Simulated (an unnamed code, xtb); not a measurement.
Pulling on the In1–H2 bond in H6InN (SMILES N.[InH3]) (multiplicity 1 held, fragments rigid). Energies count from the point at 1.741 Å.
Geometry at that point (charge 0, multiplicity 1):
```xyz
8

In    -0.3196    -0.0495     0.2361
H      0.5399    -0.8025     1.5501
H     -0.7235     1.6402     0.3527
H     -1.2110    -1.0539    -0.8723
N      1.6192     0.2510    -1.1964
H      1.3560     0.6955    -2.0691
H      2.0478    -0.6421    -1.4135
H      2.3147     0.8332    -0.7427
```

R- and RO- levels are restricted; in cc, def2 and unpolarised 6-31G sets they are followed outwards from rest. U- levels take the lowest unrestricted solution at each point, which mixes spins at long bonds. Active spaces are followed from a long bond inwards. Levels need not reach the same state.

Cores are frozen in the correlated methods. Filled d and f shells under p-block atoms count as core.

The values were computed with the unnamed code (Gaussian basis) for Hartree–Fock, density functionals and correlated methods; xtb for the GFN methods. Each number belongs to the level named beside it. In def2 rows elements past Kr take small-core potentials, without spin–orbit coupling. The GFN methods have no spin term and hold the electronic entropy of 300 K.

Energies in kcal/mol.

```csv
R (Å),GFN2-xTB,R-MP2/def2-SVP,R-CCSD(T)/def2-SVP,U-CCSD(T)/def2-SVP,"FIC-NEVPT4(SD) on CASSCF(2,2)/def2-SVP","FIC-MRCISD+Q on CASSCF(2,2)/def2-SVP"
1.393,21.3,29.6,30.1,30.1,30.1,30.1
1.567,2.2,6.2,6.5,6.5,6.5,6.5
1.741,0.0,0.0,0.0,0.0,0.0,0.0
1.915,3.4,2.6,2.2,2.2,2.2,2.3
2.090,8.9,9.8,8.8,8.8,8.8,8.9
2.351,18.5,23.9,21.6,21.6,21.6,21.7
2.612,28.3,38.7,34.7,34.9,34.5,34.7
3.047,43.4,60.9,52.5,53.3,52.1,52.4
3.483,56.2,78.4,63.6,65.4,63.4,63.8
4.005,68.1,93.3,68.7,71.7,70.1,70.6
4.702,78.1,104.1,66.8,73.3,72.9,73.4
5.572,83.3,105.6,62.2,73.5,73.5,74.0
```

Doubts at one or more of the structures used: a restricted determinant that unrestricted orbitals would lower (R-MP2/def2-SVP, R-CCSD(T)/def2-SVP); other coupled-cluster roots lie near (R-CCSD(T)/def2-SVP); T1 above 0.05 (R-CCSD(T)/def2-SVP, U-CCSD(T)/def2-SVP); a spin-contaminated determinant (U-CCSD(T)/def2-SVP).

The unnamed code is an electronic-structure program.
